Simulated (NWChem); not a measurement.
# C₂H₅NOSi; SMILES CC1O[SiH2]N=1

```xyz
10

C      0.0060     2.1915    -0.0001
C      0.0976     0.7030     0.0014
N      1.1667    -0.0462     0.0083
Si    -0.0106    -1.3865    -0.0005
O     -1.1083    -0.0014    -0.0068
H     -0.5752     2.5322     0.8804
H      1.0173     2.6330     0.0166
H     -0.5442     2.5317    -0.9006
H     -0.1258    -2.2234    -1.2379
H     -0.1447    -2.2259     1.2333
```
Atoms are numbered in this order, from 1.

Program: NWChem. Pople sets run with spherical d functions. Structure relaxed at the PBE-D3(BJ)/def2-SVP level. Level: PBE0/6-31+G*; rows give the wavelength of the field.

| field | isotropic polarisability (bohr³) | anisotropy (bohr³) |
|---|---|---|
| static | … | 23.1 |
| 1065 nm | 54.7 | 23.5 |
| 589 nm | 55.9 | 24.4 |

Q: Some entries are withheld; supply them.

A: 
- static, isotropic polarisability (bohr³): 54.2
